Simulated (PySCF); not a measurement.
Frontier orbitals and the lowest excitations

(FGe)4CH26 adamantane, C₆H₁₂F₄Ge₄.
Structure used (PBE0-D3(BJ)/def2-SVP), in Å, numbered top down from 1:
```
atom  x, y, z in Å
Ge1    0.258   -0.709    1.783
F2     0.503   -1.350    3.392
C3    -0.508   -2.100    0.654
Ge4   -0.764   -1.378   -1.137
F5    -1.448   -2.620   -2.162
C6     0.949   -0.811   -1.874
Ge7    1.699    0.574   -0.728
F8     3.231    1.101   -1.390
C9     1.977   -0.139    1.064
C10    0.493    2.102   -0.651
Ge11  -1.216    1.516    0.075
F12   -2.315    2.875    0.147
C13   -0.960    0.808    1.874
C14   -1.983    0.140   -1.072
H15   -1.472   -2.431    1.070
H16    0.168   -2.968    0.615
H17    0.808   -0.421   -2.893
H18    1.638   -1.669   -1.925
H19    2.670   -0.994    1.025
H20    2.418    0.633    1.714
H21    0.352    2.518   -1.660
H22    0.926    2.887   -0.011
H23   -0.542    1.588    2.529
H24   -1.928    0.489    2.291
H25   -2.961   -0.176   -0.674
H26   -2.134    0.541   -2.086
```

Computed, not measured: TDDFT B3LYP/def2-SVPD, vertical, gas phase, core orbitals frozen in the response (PySCF). Relativistic effects, spin–orbit coupling among them, are left out although an element past zinc is present.

Kohn–Sham orbitals with the atoms that hold most of them (Löwdin shares over 4%, at most four atoms):

```csv
orbital,ε (eV),atoms
HOMO-3,-9.22,"C13 12%, C14 9%, C9 9%, C3 8%"
HOMO-2,-8.56,"C6 19%, C14 16%, C10 13%, Ge4 8%"
HOMO-1,-8.56,"C13 21%, C9 14%, C10 12%, Ge1 8%"
HOMO,-8.56,"C3 23%, C9 10%, Ge1 8%, Ge4 8%"
LUMO,-1.49,"Ge7 11%, Ge1 11%, Ge4 11%, Ge11 11%"
LUMO+1,-0.45,"Ge7 8%, Ge1 8%, Ge11 8%, Ge4 8%"
LUMO+2,0.28,"Ge11 14%, Ge4 8%, F12 6%, C6 6%"
```

Within 0.03 eV of a neighbour in this list lie HOMO-2/HOMO-1/HOMO (point group found: Td); within a degenerate set the shares of single atoms can hang on how the components are chosen.

**Question.** How does S1 compare with the orbital gap of 7.07 eV?

**Answer.** S1 is at 6.14 eV (f = 0.0000), 0.93 eV below the gap, made of HOMO-2/HOMO-1/HOMO→LUMO (99%). S1/S2/S3 lie within about 0.01 eV of each other. Without the coupling terms of the response equations the lowest excitation would equal the gap.

Next come S2 at 6.15 eV (f 0.0000), HOMO-2/HOMO-1/HOMO→LUMO (99%); S3 at 6.15 eV (f 0.0000), HOMO-2/HOMO-1/HOMO→LUMO (99%); S4 at 6.90 eV (f 0.047), HOMO-3→LUMO (97%); S5 at 6.90 eV (f 0.047), HOMO-4→LUMO (97%).

Orbitals of the list HOMO-3 to LUMO+2 that lie within 0.01 eV of each other are written together with a slash and their weights summed (≥ marks a lower bound); for degenerate orbitals outside that list single weights are arbitrary.

One conformer stands for the species.

Run time: the TDDFT B3LYP/def2-SVPD run behind this (26 atoms in its input) took 6.6 min (wall time) on 2 threads of Intel Xeon Platinum 8259CL, with a peak memory of 4.3 GiB. The host was shared, so the time is rough.
